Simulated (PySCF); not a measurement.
# Rn+ (radon, charge +1) across methods

[Xe] 4f14 5d10 6s2 6p4 6d1, one real determinant (an excited configuration). Computed with PySCF 2.14 in x2c-TZVPPall with one added diffuse shell each of s, p, d, f type (12s8p7d4f, 99 functions), with scalar relativity by spin-free X2C-1e.

| method | E (hartree) | mean ε 6p α (eV) | mean ε 6p β (eV) | mean ε 6d α (eV) | Σ⟨r²⟩ (bohr²) | ⟨S²⟩ |
| --- | --- | --- | --- | --- | --- | --- |
| B97-3 | -23561.16 | -20.109 | -18.518 | -6.527 | 72.57 | 3.753 |
| UHF | -23555.25502 | -23.611 | -21.230 | -8.138 | 73.11 | 3.761 |
| PBE0 | -23561.52 | -20.145 | -18.527 | -6.623 | 72.45 | 3.754 |
| r2SCAN | -23561.71 | -19.222 | -17.604 | -6.030 | 72.59 | 3.756 |
| LDA | -23548.01 | -18.865 | -17.531 | -5.941 | 72.68 | 3.752 |
| PBE | -23561.88 | -18.700 | -17.286 | -5.989 | 72.61 | 3.753 |
| M06-L | -23560.74 | -18.549 | -17.138 | -5.865 | 72.87 | 3.753 |

Task: Estimate the same row for M06.

Result: E (hartree) = -23561.94; mean ε 6p α (eV) = -19.624; mean ε 6p β (eV) = -18.114; mean ε 6d α (eV) = -6.460; Σ⟨r²⟩ (bohr²) = 72.46; ⟨S²⟩ = 3.752.

⟨L²⟩ = 8.03 against 12 for a pure F term, so this real determinant mixes terms. Spin-orbit coupling is strong in this species (close to jj coupling), so the high-spin LS determinant is a model state, not a physical level. The outer electron is Rydberg-like, and this basis confines it to a smaller radius and binds it less than a complete one would.
